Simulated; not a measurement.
One start relaxed at several levels (unnamed code in def2-TZVP with def2 ECPs; PBE unrestricted, r2SCAN unrestricted, B3LYP (VWN5) unrestricted, PBE0 unrestricted): NbCl5, multiplicity 1.

```xyz
6

Nb     0.0005     0.0046    -0.0112
Cl     1.8741    -0.3773    -1.1741
Cl     0.9707    -1.0149     1.8402
Cl    -0.9499     0.9791    -1.8254
Cl    -1.6757    -1.5294     0.0469
Cl    -0.2197     1.9379     1.1235
```
Charge 0, spin multiplicity 1.

Bonds are judged by distance (1.2 times the sum of covalent radii, 1.32 for bridging hydrogen, 1.5 where pieces are held stiffly; atoms across a flat four-ring of two O, N, S or halogen bridges, and doubly bridged s-block atoms, are not joined).

```json
[
 {"level": "PBE", "first stationary point": "minimum", "lowering from it (kcal/mol)": "0.0", "final structure": "same bonds, trigonal bipyramidal", "point group": "D3h", "Cl–Nb bonds (Å)": "2.282 to 2.335", "lowest mode (cm⁻¹)": "57", "rough cost (core-s, shared machine)": "400"},
 {"level": "r2SCAN", "first stationary point": "minimum", "lowering from it (kcal/mol)": "0.0", "final structure": "same bonds, trigonal bipyramidal", "point group": "D3h", "Cl–Nb bonds (Å)": "2.273 to 2.327", "lowest mode (cm⁻¹)": "60", "rough cost (core-s, shared machine)": "700"},
 {"level": "B3LYP (VWN5)", "first stationary point": "minimum", "lowering from it (kcal/mol)": "0.0", "final structure": "same bonds, trigonal bipyramidal", "point group": "D3h", "Cl–Nb bonds (Å)": "2.285 to 2.338", "lowest mode (cm⁻¹)": "58", "rough cost (core-s, shared machine)": "700"},
 {"level": "PBE0", "first stationary point": "minimum", "lowering from it (kcal/mol)": "0.0", "final structure": "same bonds, trigonal bipyramidal", "point group": "D3h", "Cl–Nb bonds (Å)": "2.263 to 2.314", "lowest mode (cm⁻¹)": "58", "rough cost (core-s, shared machine)": "800"}
]
```

No other multiplicity that converged ends lower. At the end point <S²> = 0.00. Spin–orbit coupling is left out, which matters for heavy atoms.
